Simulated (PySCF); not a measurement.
From one molecule to another.

First species: C7H5NOS.
SMILES with atom numbers: `[O:1]=[CH:2][c:3]1[cH:4][s:5][c:6]2[cH:7][cH:8][nH:9][c:10]12` (hydrogens: H11 on C2; H12 on C4; H13 on C7; H14 on C8; H15 on N9)

Second species: B(PH3)Me3, C3H12BP.
SMILES: `CB(C)(C)<-P`

Levels: wB97X-D/def2-SVPD for dipole moment, HOMO energy, LUMO energy, HOMO–LUMO gap, static isotropic polarisability and electronic spatial extent ⟨r²⟩ about the centre of nuclear charge; TDDFT wB97X-D/def2-SVPD for lowest singlet excitation; PBE0-D3(BJ)/def2-SVP for rotational constant A and rotational constant C. Geometries: PBE0-D3(BJ)/def2-SVP. Each species is one conformer at its optimised geometry, gas phase, non-relativistic unless stated; the electronic structure was computed with PySCF and density fitting.

The conformers computed, where there is a choice (atom-mapped SMILES and torsion angles):
- `[O:1]=[CH:2][c:3]1[cH:4][s:5][c:6]2[cH:7][cH:8][nH:9][c:10]12`: O1–C2–C3–C4 180°

```csv
property,column X,column Y
dipole moment,3.52 D,1.08 D
HOMO energy,-9.69 eV,-8.01 eV
LUMO energy,1.69 eV,-0.14 eV
HOMO–LUMO gap,11.38 eV,7.87 eV
lowest singlet excitation,7.39 eV,4.10 eV
static isotropic polarisability,83.8 au,109.9 au
electronic spatial extent ⟨r²⟩ about the centre of nuclear charge,696 bohr²,1478 bohr²
rotational constant A,3.764 GHz,1.677 GHz
rotational constant C,2.546 GHz,0.724 GHz
```

**Question.** Which column belongs to which species?

**Answer.** Column X is the second species and column Y the first. The first has 15 atoms and 78 electrons, the second 17 and 50.

**Question.** How does each property change from the first species to the second?

**Answer.** dipole moment +2.44 D; HOMO energy -1.68 eV; LUMO energy +1.83 eV; HOMO–LUMO gap +3.51 eV; lowest singlet excitation +3.29 eV; static isotropic polarisability -26.1 au; electronic spatial extent ⟨r²⟩ about the centre of nuclear charge -782 bohr²; rotational constant A +2.087 GHz; rotational constant C +1.822 GHz.

On the first: The principal polarisabilities are 62.2, 133.2 and 134.4 au; their mean is the isotropic value. No computed singlet falls in the visible range (750 to 380 nm, 1.65 to 3.26 eV); S1 lies 0.84 eV above its blue end.

On the second: In wavenumbers S1 is 59600 cm⁻¹ (1 eV = 8065.54 cm⁻¹). No computed singlet falls in the visible range (750 to 380 nm, 1.65 to 3.26 eV); S1 lies 4.13 eV above its blue end.

Wall time of the runs with 15 to 17 atoms in the input: TDDFT wB97X-D/def2-SVPD (2 runs), 42 to 72 s each; PBE0-D3(BJ)/def2-SVP geometry optimisation (2 runs), 50 s to 2.3 min each. They ran on one thread of Arm Neoverse V1 or Intel Xeon Platinum 8488C. The times give a sense of scale, and aren't a controlled comparison. The hosts were shared with other jobs, which can slow a run.
